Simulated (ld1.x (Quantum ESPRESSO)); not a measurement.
## Scattering properties, TM potential for Ir (Z = 77)

- Element: iridium (Ir)
- Generator: ld1.x (Quantum ESPRESSO) 7.5
- Type: norm-conserving Troullier–Martins (Kleinman–Bylander form)
- Functional: PBEsol
- Relativity: fully relativistic
- Frozen core: [Kr] 4d10 4f14 5s2
- Valence charge: 15
- Reference configuration: 5p6 5d7 6s2 6p0
- Partial waves: 6s (bound): rc 2.25 bohr; 5p (bound): rc 1.85 bohr; 5d (bound): rc 2.00 bohr
- Local potential: the d channel
- Core correction: Bessel-smoothed model core inside 1.50 bohr

Open shells are filled in proportion to 2j + 1 (rel_dist='average').

The phase is arctan(r·u′/u) with u = r·R(r), unwrapped; energies in Ry, scanned from -6 to 5 Ry. A pole is an energy at which the radial function vanishes at the test radius. The pseudo phase is shifted by a multiple of π to meet the all-electron one at the reference energy, and phase errors are pseudo minus all-electron; the curves can meet again beyond the range given. Levels narrower than the energy grid can be missing from the lists of poles.

Question: For each channel, where are the poles, and over which energies does the pseudopotential scatter like the atom?

Answer:

```csv
channel,radius (bohr),reference energy (Ry),"poles, all-electron","poles, pseudo",unbroken range about the reference energy with phases within 0.05 rad,phase error 1 Ry above the reference energy (rad)
s,2.46,-0.47,2.37,"-4.48, 2.14",-4.4 to 3.3,-0.006
p1/2,2.46,-4.75,"-4.70, 3.75","-4.70, 3.21",below -0.4,-0.001
p3/2,2.46,-3.75,"-3.65, 4.54","-3.65, 4.34",the whole range,-0.000
d3/2,2.46,-0.58,-0.06,0.04,not even at the reference energy,+0.022
d5/2,2.46,-0.49,0.10,0.04,not even at the reference energy,-0.015
```

Note: ghost state, extra bound levels that the all-electron valence spectrum of the same l lacks: s at -61.1 eV. A true bound ghost makes a file unfit for plane-wave use. The potential misses its own reference levels by up to 0.8 eV.

Phases in the d5/2 channel:

```json
{"E (Ry)": "-6.00", "all-electron": "1.402", "pseudo": "1.402"}
{"E (Ry)": "-5.48", "all-electron": "1.393", "pseudo": "1.393"}
{"E (Ry)": "-4.96", "all-electron": "1.383", "pseudo": "1.383"}
{"E (Ry)": "-4.44", "all-electron": "1.372", "pseudo": "1.372"}
{"E (Ry)": "-3.92", "all-electron": "1.357", "pseudo": "1.357"}
{"E (Ry)": "-3.40", "all-electron": "1.338", "pseudo": "1.338"}
{"E (Ry)": "-2.88", "all-electron": "1.313", "pseudo": "1.312"}
{"E (Ry)": "-2.36", "all-electron": "1.275", "pseudo": "1.274"}
{"E (Ry)": "-1.84", "all-electron": "1.210", "pseudo": "1.207"}
{"E (Ry)": "-1.32", "all-electron": "1.056", "pseudo": "1.045"}
{"E (Ry)": "-0.80", "all-electron": "0.235", "pseudo": "0.093"}
{"E (Ry)": "-0.28", "all-electron": "-1.354", "pseudo": "-1.398"}
{"E (Ry)": "0.24", "all-electron": "-1.615", "pseudo": "-1.633"}
{"E (Ry)": "0.76", "all-electron": "-1.724", "pseudo": "-1.738"}
{"E (Ry)": "1.28", "all-electron": "-1.810", "pseudo": "-1.825"}
{"E (Ry)": "1.80", "all-electron": "-1.911", "pseudo": "-1.933"}
{"E (Ry)": "2.32", "all-electron": "-2.073", "pseudo": "-2.115"}
{"E (Ry)": "2.84", "all-electron": "-2.419", "pseudo": "-2.527"}
{"E (Ry)": "3.36", "all-electron": "-3.240", "pseudo": "-3.436"}
{"E (Ry)": "3.88", "all-electron": "-4.016", "pseudo": "-4.111"}
{"E (Ry)": "4.40", "all-electron": "-4.333", "pseudo": "-4.377"}
{"E (Ry)": "4.92", "all-electron": "-4.477", "pseudo": "-4.504"}
```

The calculation behind this needed 3.1 s (wall time) on one thread (processor not recorded).
